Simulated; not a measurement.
Input (r2SCAN/def2-TZVPD):

Input:
```yaml
crystal:
  periodic: [false, false, false]
  atoms:
    - {symbol: Si, position_ang: [0.10725614, -0.16236848, 0.52794214]}
    - {symbol: F, position_ang: [-0.37054100, 1.41778715, 0.20037954]}
    - {symbol: F, position_ang: [1.30399675, -0.24843199, -0.65226300]}
    - {symbol: F, position_ang: [-1.10029864, -0.91678197, -0.36935988]}
basis:
  gaussian:
    orbitals: def2-TZVPD
hamiltonian:
  xc: {name: r2SCAN}
total_charge: -1
output: {forces: true}
```

Output:

```
WARN dft: RAYON_NUM_THREADS=1 ignored (pool sized by the plan → 1); use --threads N
Functional definition: r2SCAN
integrals: 0.07 GiB planned
866 factors; their error is unknown
mean field: 0.54 GiB planned
mean field evaluation 1: about -16034.1541 eV, gradient 9.7e0 eV
mean field evaluation 2: about -16034.2149 eV, gradient 9.0e0 eV
mean field evaluation 4: about -16034.3545 eV, gradient 4.7e-1 eV
mean field evaluation 8: about -16034.3521 eV, gradient 7.0e-2 eV
mean field evaluation 16: about -16034.3521 eV, gradient 3.5e-5 eV
mean field -16034.35211283 eV, -589.2515716722 hartree, gradient 3.5e-5 eV, S^2 0.000000; 0 other end points of the search recorded, 0 dependent functions left out
the calculation of the forces begins
reference -16034.35212792 eV, -589.2515722267 hartree; 21, 21 occupied and 142, 142 virtual orbitals, 866 factors
Total energy: -16034.35212792 eV, -589.2515722267 hartree
Atom 0 at     0.107256    -0.162368     0.527942 Å, force    -0.092471     0.139826    -0.454853 eV/Å
Atom 1 at    -0.370541     1.417787     0.200380 Å, force     0.085646    -0.278772     0.069059 eV/Å
Atom 2 at     1.303997    -0.248432    -0.652263 Å, force    -0.205877     0.011303     0.217497 eV/Å
Atom 3 at    -1.100299    -0.916782    -0.369360 Å, force     0.212702     0.127642     0.168297 eV/Å
Dipole moment:    -0.044147     0.066819    -0.217280 e Å
```
